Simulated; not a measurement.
Results of a calculation; reference values are marked as such.
All-electron atom: the radium ion Ra1.25+ in [Rn] 7s(up 0.75, down 0) (fractional occupations, a model configuration).

Level of theory: scalar-relativistic Kohn-Sham, PBE, spin-polarised, spherical densities, point nucleus (a radial shooting solver on a logarithmic mesh with Libxc functionals).

Energy parts (hartree):
total: -24974.0380
kinetic: 28897.0509
electron-nucleus: -62813.7056
Hartree: 9378.7080
exchange-correlation: -436.0914

Orbitals (lengths in bohr, moments of r in powers of bohr; <r^-3> diverges for s and p1/2; r(90%) holds 90 % of the orbital's charge):
| orbital | occ. | eigenvalue (hartree) | <1/r> | <r^-3> | <r> | r(90%) |
|---|---|---|---|---|---|---|
| 1s up | 1 | -3831.171 | 113.8 | - | 0.01455 | 0.0268 |
| 1s down | 1 | -3831.171 | 113.8 | - | 0.01455 | 0.0268 |
| 2s up | 1 | -704.2919 | 26.77 | - | 0.06116 | 0.0954 |
| 2s down | 1 | -704.2918 | 26.77 | - | 0.06116 | 0.0954 |
| 2p up | 3 | -593.1549 | 22.83 | 39440 | 0.05640 | 0.0922 |
| 2p down | 3 | -593.1548 | 22.83 | 39440 | 0.05640 | 0.0922 |
| 3s up | 1 | -174.9047 | 9.896 | - | 0.1578 | 0.232 |
| 3s down | 1 | -174.9046 | 9.896 | - | 0.1578 | 0.232 |
| 3p up | 3 | -143.6990 | 8.773 | 9402 | 0.1611 | 0.241 |
| 3p down | 3 | -143.6989 | 8.773 | 9402 | 0.1611 | 0.241 |
| 3d up | 5 | -114.8434 | 8.180 | 1084 | 0.1463 | 0.226 |
| 3d down | 5 | -114.8433 | 8.180 | 1084 | 0.1463 | 0.226 |
| 4s up | 1 | -43.11527 | 4.297 | - | 0.3438 | 0.492 |
| 4s down | 1 | -43.11511 | 4.297 | - | 0.3438 | 0.492 |
| 4p up | 3 | -32.91013 | 3.815 | 2409 | 0.3687 | 0.533 |
| 4p down | 3 | -32.90995 | 3.815 | 2409 | 0.3687 | 0.533 |
| 4d up | 5 | -22.03599 | 3.443 | 250.5 | 0.3842 | 0.569 |
| 4d down | 5 | -22.03579 | 3.443 | 250.5 | 0.3842 | 0.569 |
| 4f up | 7 | -10.28339 | 3.086 | 54.32 | 0.3877 | 0.605 |
| 4f down | 7 | -10.28319 | 3.086 | 54.32 | 0.3877 | 0.605 |
| 5s up | 1 | -9.17877 | 1.892 | - | 0.7314 | 1.03 |
| 5s down | 1 | -9.17842 | 1.892 | - | 0.7314 | 1.03 |
| 5p up | 3 | -6.13454 | 1.633 | 526.8 | 0.8255 | 1.18 |
| 5p down | 3 | -6.13408 | 1.634 | 526.9 | 0.8255 | 1.18 |
| 5d up | 5 | -2.81148 | 1.322 | 42.30 | 0.9956 | 1.46 |
| 5d down | 5 | -2.81067 | 1.322 | 42.31 | 0.9955 | 1.46 |
| 6s up | 1 | -1.55211 | 0.7797 | - | 1.673 | 2.39 |
| 6s down | 1 | -1.55004 | 0.7805 | - | 1.671 | 2.38 |
| 6p up | 3 | -0.87448 | 0.6148 | 75.22 | 2.083 | 3.02 |
| 6p down | 3 | -0.86966 | 0.6177 | 76.04 | 2.072 | 3.00 |
| 7s up | 0.75 | -0.33507 | 0.2988 | - | 4.198 | 6.01 |
| 7s down | 0 | -0.31249 | 0.3056 | - | 4.106 | 5.84 |

The highest occupied level is 7s up at -9.118 eV. Spin moment in Bohr magnetons: 0.75. Summed over all electrons, <r^2> = 73.14 bohr^2, which gives a Langevin (diamagnetic) susceptibility term of -57.9 x 10^-6 cm^3/mol. The density falls to 0.001 e/bohr^3 at r = 4.56 bohr.

The run behind this took 0.44 s (wall time) on one thread (processor not recorded).
